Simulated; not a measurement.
Gas-phase electronic energies from the program, PBE0-D4/def2-TZVP geometries. CCSD(T)/CBS is the MP2 limit (def2-TZVPP, def2-QZVPP) plus CCSD(T) − MP2 in def2-TZVPP, frozen cores. For Ge outer-core shells are correlated without core-valence functions, which leaves a few kJ/mol of doubt a bond. Scalar relativity is left out up to krypton. One conformer a species, not always the lowest.

`CC[NH][GeH3]` + `N=C(F)F` → `CN=C(F)F` + `C[NH][GeH3]`  (substitution at a C–C bond)

```csv
species,HF/def2-SVP energy (Eh)
`CC[NH][GeH3]`,-2210.42300
`N=C(F)F`,-291.52739
`CN=C(F)F`,-330.52679
`C[NH][GeH3]`,-2171.41257
```

Task: Work out ΔE.

Result: ΔE = (-330.52679) + (-2171.41257) − (-2210.42300) − (-291.52739) = 0.01103 Eh = +29.0 kJ/mol. CCSD(T)/CBS gives +36.5 kJ/mol.

Largest T1 diagnostic among the species: 0.013.

Leaving LDA and LC-ωPBE aside and taking each functional with its dispersion term where it has one, the values, not all of them listed here, spread over 6.6 kJ/mol, from BLYP-D4 to B97M-V. In def2-TZVPP, CCSD(T) changes the Hartree–Fock value by +5.0 kJ/mol (the triples alone add +0.3 kJ/mol) and MP2 changes it by +6.6 kJ/mol. From BLYP to BHLYP (50 % exact exchange), in def2-TZVPP and without D4, ΔE moves by +3.7 kJ/mol.

Wall times of runs on species here (5 to 13 atoms): BLYP-D4/def2-TZVPP single point (4 runs), 1.6 to 4.3 s each on 2 threads; PBE0-D4/def2-TZVP vibrational analysis (4 runs), 53 s to 2.8 min each on 2 threads, plus one NVIDIA H100 GPU for one of the runs. They ran on various AMD EPYC and Arm Neoverse processors (where recorded). Some hosts and some GPUs were shared, and the program was a development build.
